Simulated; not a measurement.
Species: U39+. Configuration: [Kr] 4d10 4f7. Method: scalar-relativistic Kohn-Sham, PBE, spin-polarised, spherical densities, finite nucleus; open shells are filled with parallel spins first (spin-orbit coupling, left out, can overturn this in heavy ions); Fermi nuclear charge, rms radius 5.8571 fm; computed with a radial shooting solver on a logarithmic mesh with Libxc functionals.

Normalised radial functions P(r) = r R(r), r in bohr:

r          4s down    4p up  4f down
0.0008839   0.2817   0.0095   0.0000
0.0009966   0.3041   0.0115   0.0000
0.001124    0.3276   0.0139   0.0000
0.001267    0.3523   0.0169   0.0000
0.001429    0.3779   0.0204   0.0000
0.001611    0.4042   0.0247   0.0000
0.001816    0.4311   0.0299   0.0000
0.002064    0.4600   0.0366   0.0000
0.002327    0.4868   0.0442   0.0000
0.002624    0.5127   0.0534   0.0000
0.002958    0.5371   0.0644   0.0000
0.003336    0.5591   0.0776   0.0000
0.003761    0.5776   0.0933   0.0000
0.00424     0.5915   0.1120   0.0000
0.004781    0.5993   0.1342   0.0000
0.00539     0.5995   0.1604   0.0000
0.006078    0.5902   0.1911   0.0001
0.006853    0.5696   0.2268   0.0001
0.007726    0.5356   0.2681   0.0002
0.008711    0.4864   0.3152   0.0003
0.009822    0.4200   0.3685   0.0004
0.01107     0.3352   0.4279   0.0006
0.01249     0.2311   0.4928   0.0010
0.01408     0.1081   0.5621   0.0015
0.01587    -0.0322   0.6341   0.0023
0.0179     -0.1864   0.7059   0.0035
0.02018    -0.3488   0.7734   0.0053
0.02275    -0.5112   0.8314   0.0080
0.02586    -0.6721   0.8750   0.0124
0.02916    -0.7968   0.8904   0.0184
0.03287    -0.8803   0.8717   0.0273
0.03706    -0.9060   0.8099   0.0400
0.04179    -0.8587   0.6968   0.0582
0.04712    -0.7271   0.5269   0.0837
0.05312    -0.5075   0.2996   0.1189
0.0599     -0.2065   0.0213   0.1668
0.06753     0.1549  -0.2926   0.2308
0.07614     0.5409  -0.6161   0.3142
0.08585     0.9011  -0.9132   0.4204
0.0968      1.1762  -1.1403   0.5519
0.1091      1.3061  -1.2519   0.7094
0.1231      1.2428  -1.2083   0.8912
0.1387      0.9637  -0.9863   1.0916
0.1564      0.4832  -0.5883   1.3008
0.1764     -0.1429  -0.0487   1.5043
0.1989     -0.8227   0.5665   1.6840
0.2242     -1.4459   1.1690   1.8199
0.2528     -1.9082   1.6649   1.8930
0.285      -2.1379   1.9771   1.8879
0.324      -2.1052   2.0627   1.7888
0.3653     -1.8541   1.9203   1.6133
0.4118     -1.4713   1.6163   1.3750
0.4643     -1.0505   1.2301   1.1004
0.5236     -0.6715   0.8430   0.8205
0.5903     -0.3814   0.5166   0.5651
0.6656     -0.1903   0.2804   0.3555
0.7504     -0.0823   0.1330   0.2015
0.8461     -0.0303   0.0543   0.1014
0.954      -0.0093   0.0188   0.0446
1.076      -0.0024   0.0054   0.0169

4s down: eigenvalue -2756.6 eV, 3 radial nodes at r = 0.0155, 0.0643, 0.172 bohr, <r> = 0.310 bohr, 90 % of the charge inside 0.441 bohr. 4p up: eigenvalue -2422.2 eV, 2 radial nodes at r = 0.0604, 0.178 bohr, <r> = 0.329 bohr, 90 % of the charge inside 0.471 bohr. 4f down (empty): eigenvalue -1722.3 eV, 0 radial nodes, <r> = 0.315 bohr, 90 % of the charge inside 0.474 bohr.

Cost: the run behind this needed 0.21 s of wall time on one thread (processor not recorded).
